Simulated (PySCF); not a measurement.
Bonds: Hf1-C2 2.514 Å, Hf1-C5 2.518 Å, Hf1-C6 2.509 Å, Hf1-C7 2.513 Å, Hf1-C8 2.522 Å, Hf1-Cl13 2.346 Å, Hf1-Cl14 2.345 Å, Hf1-Cl15 2.345 Å, C2-C3 1.424 Å, C2-C5 1.426 Å, C2-C8 1.426 Å, C3-N4 1.159 Å, C5-C6 1.409 Å, C6-C7 1.422 Å, C7-C8 1.408 Å. C5 carries H9; C6 carries H10; C7 carries H11; C8 carries H12.

Geometry: PBE0-D3(BJ)/def2-SVP; GIAO shifts from PySCF 2.14, gas phase, scalar relativity only through the core potential, averaged over equivalent atoms.

At PBE0/pcSseg-1 (def2-TZVP on Hf) (251 basis functions, 2.1 min wall time on 1 thread of an AMD EPYC, shared host):
```tsv
atoms	δ (ppm)
C5/C8	125.5
C6/C7	119.6
C3	117.8
C2	101.7
N4	333.4
H9/H12	7.02
H10/H11	6.59
Cl13/Cl14/Cl15	405.7
```

Scale: TMS for ¹³C (σ = 184.41 ppm), ¹H (σ = 31.27 ppm); NH3 for ¹⁵N (σ = 265.67 ppm); HCl for ³⁵Cl (σ = 943.27 ppm) (reference shieldings calculated alike).

Estimate the result of repeating the calculation with B3LYP/pcSseg-1 (def2-TZVP on Hf).

## Answers


```
         atoms  δ at B3LYP/pcSseg-1 (def2-TZVP on Hf)  change
         C5/C8                                  126.5    +1.0
         C6/C7                                  120.3    +0.7
            C3                                  116.6    -1.2
            C2                                  102.2    +0.5
            N4                                  334.5    +1.1
        H9/H12                                   6.90   -0.12
       H10/H11                                   6.47   -0.12
Cl13/Cl14/Cl15                                  418.5   +12.8
```

Scale: ¹³C (179.24 ppm) and ¹H (31.38 ppm) against TMS; ¹⁵N (263.54 ppm) against NH3; ³⁵Cl (930.46 ppm) against HCl (reference shieldings calculated alike).

The largest change is at Cl13/Cl14/Cl15 (chlorine bonded to Hf). Cost: 251 basis functions, 91 s wall time on 1 thread of an AMD EPYC, shared host. The order of the carbon signals is the same at both levels.

Hf is described by an effective core potential, so it has no shielding of its own here; spin–orbit effects on the atoms bonded to it, which can be large, are absent, and the values of these neighbours are rough. The averaged Cl atoms aren't alike in the static structure (σ from 524 to 546 ppm); the average presumes fast exchange among these sites. Experimental scales use liquid or dissolved standards, which lie at an offset from isolated NH3 (liquid NH3: subtract about 20 ppm). Unscaled 15N shifts of sp2 nitrogen come out 20 to 40 ppm too high even then.
